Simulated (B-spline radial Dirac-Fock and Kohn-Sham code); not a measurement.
Form factor and incoherent scattering function of No³⁴⁺

System: the No³⁴⁺ ion, configuration [Xe] 4f14.

These are calculated numbers from a radial atomic solver; the model is Dirac-Fock densities. f₀ is the Fourier transform of the spherical electron density, S the Waller-Hartree incoherent function, and s = sin θ/λ. The electron scattering factor follows from the Mott-Bethe formula f_e = 0.023934 Å⁻¹·(Z − f₀)/s².

| s (Å⁻¹) | f₀ | S | f_e (Å) |
| --- | --- | --- | --- |
| 0 | 68.000 | 0.000 | – |
| 0.07 | 67.778 | 0.190 | 167.157 |
| 0.09 | 67.634 | 0.313 | 101.546 |
| 0.1 | 67.548 | 0.386 | 82.456 |
| 0.12 | 67.351 | 0.552 | 57.589 |
| 0.15 | 66.992 | 0.854 | 37.239 |
| 0.18 | 66.557 | 1.213 | 26.182 |
| 0.21 | 66.050 | 1.626 | 19.511 |
| 0.25 | 65.268 | 2.250 | 14.066 |
| 0.3 | 64.131 | 3.130 | 10.071 |
| 0.35 | 62.835 | 4.099 | 7.652 |
| 0.42 | 60.796 | 5.559 | 5.591 |
| 0.5 | 58.214 | 7.316 | 4.192 |
| 0.6 | 54.743 | 9.562 | 3.142 |
| 0.71 | 50.798 | 12.032 | 2.431 |
| 0.85 | 45.860 | 15.113 | 1.860 |
| 1.01 | 40.627 | 18.459 | 1.440 |
| 1.21 | 34.951 | 22.226 | 1.096 |
| 1.44 | 29.624 | 25.921 | 0.835 |
| 1.72 | 24.586 | 29.770 | 0.626 |
| 2.05 | 20.226 | 33.813 | 0.466 |
| 2.44 | 16.751 | 38.149 | 0.343 |
| 2.91 | 14.175 | 42.787 | 0.248 |

f₀ starts at the number of electrons, 68, and has fallen to half at s ≈ 1.25 Å⁻¹. The sum of ⟨r²⟩ over the electrons is 6.166 bohr². For an ion f_e diverges as s goes to zero, because of the net charge.
